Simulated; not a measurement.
Results of a calculation; reference values are marked as such.
The europium ion Eu+, 62 electrons, occupied as [Xe] 4f7 6s1.

Level of theory: Dirac Kohn-Sham, PBE, spin-unpolarised, spherical densities, point nucleus; open shells are shared between the two j in proportion to 2j + 1 (a radial shooting solver on a logarithmic mesh with Libxc functionals).

Energy parts (hartree):
total: -10851.9377
kinetic: 11801.3679
electron-nucleus: -26618.0604
Hartree: 4207.8119
exchange-correlation: -243.0571

Orbitals (lengths in bohr, moments of r in powers of bohr; r(max) is where P^2 peaks):
| orbital | occ. | eigenvalue (hartree) | <r^2> | r(max) |
|---|---|---|---|---|
| 1s1/2 | 2 | -1776.028 | 0.0006791 | 0.01420 |
| 2s1/2 | 2 | -291.6893 | 0.01062 | 0.08071 |
| 2p1/2 | 2 | -276.7160 | 0.007724 | 0.06107 |
| 2p3/2 | 4 | -252.9002 | 0.008963 | 0.06680 |
| 3s1/2 | 2 | -64.36248 | 0.07106 | 0.2291 |
| 3p1/2 | 2 | -57.90108 | 0.06632 | 0.2162 |
| 3p3/2 | 4 | -53.04609 | 0.07345 | 0.2283 |
| 3d3/2 | 4 | -41.87506 | 0.05886 | 0.1818 |
| 3d5/2 | 6 | -40.81876 | 0.06085 | 0.1852 |
| 4s1/2 | 2 | -12.95888 | 0.3618 | 0.5277 |
| 4p1/2 | 2 | -10.46368 | 0.3818 | 0.5328 |
| 4p3/2 | 4 | -9.39273 | 0.4212 | 0.5587 |
| 4d3/2 | 4 | -5.28812 | 0.4880 | 0.5686 |
| 4d5/2 | 6 | -5.09601 | 0.5038 | 0.5770 |
| 5s1/2 | 2 | -1.86821 | 2.148 | 1.234 |
| 5p1/2 | 2 | -1.20068 | 2.765 | 1.351 |
| 5p3/2 | 4 | -1.06096 | 3.125 | 1.429 |
| 4f5/2 | 3 | -0.33953 | 1.261 | 0.5899 |
| 4f7/2 | 4 | -0.31683 | 1.322 | 0.5951 |
| 6s1/2 | 1 | -0.31328 | 16.76 | 3.382 |

The highest occupied level is 6s1/2 at -8.525 eV. The density falls to 0.001 e/bohr^3 at r = 4.51 bohr.

Timing: the run behind this took 0.18 s of wall time on one thread (processor not recorded).
